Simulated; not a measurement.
The gradient vanishes at this geometry of [HfH2Cl]+ (point group C2v).

```xyz
4

Hf    -0.1114     0.0000    -0.0003
H     -1.0249     0.0000     1.5777
H     -1.0217     0.0000    -1.5801
Cl     2.1580     0.0000     0.0027
```
Charge +1, spin multiplicity 1.

**Question.** Is this stationary point a minimum or a saddle point for PBE-D3(BJ)/def2-TZVP with def2 ECPs, restricted? Give the evidence from the Hessian.

**Answer.** First-order saddle, 474i cm⁻¹. Vibrational wavenumbers (cm⁻¹): 474i, 382, 420, 775, 1761, 1787. The lowest imaginary mode moves mainly H2, H3. Stepping along it and relaxing lowers the energy by 13.0 kcal/mol: the bonds are kept, in a shape that is pyramidal, angles summing to 296° (that point against this one: sorted bond angles differing by up to 22°), and the point group is then Cs (minimum). The finite-difference Hessian keeps the D3 coordination weights fixed. Spin–orbit coupling is left out, which matters for heavy atoms.
